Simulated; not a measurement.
The same redistribution along the group F, Cl, Br.

Computed with an electronic-structure code on PBE0-D4/def2-TZVP structures; ΔE is electronic, products minus reactants. CBS: MP2 limit from def2 TZ/QZ plus the TZ coupled-cluster correction, frozen cores. This one scheme is used for every species. DFT in def2-TZVPP. Elements past krypton have def2 core potentials. For Br, In outer-core shells are correlated without core-valence functions, which leaves a few kJ/mol of doubt a bond. Scalar relativity is left out up to krypton. Each species was taken in one conformer, which may not be the lowest.

```csv
reaction,r2SCAN-D4 (kJ/mol),CCSD(T)/CBS(def2) (kJ/mol)
`[CH3][In]([OH])[F]` + `[NH2][Al]([SH])[SH]` → `[CH3][In]([NH2])[OH]` + `[F][Al]([SH])[SH]`,-31,-39
`[CH3][In]([OH])[Cl]` + `[NH2][Al]([SH])[SH]` → `[CH3][In]([NH2])[OH]` + `[SH][Al]([SH])[Cl]`,42,36
`[CH3][In]([OH])[Br]` + `[NH2][Al]([SH])[SH]` → `[CH3][In]([NH2])[OH]` + `[SH][Al]([SH])[Br]`,71,62
```

Largest T1 diagnostic: 0.016, for `[CH3][In]([OH])[F]`.

Wall times of runs on species here: PBE0-D4/def2-TZVP vibrational analysis (8 runs), 39 s to 2.8 min each. They ran on 2 to 4 threads of various AMD EPYC and Arm Neoverse processors (where recorded), plus one NVIDIA H100 GPU for one of the runs. Some shared hosts and GPUs; development build.
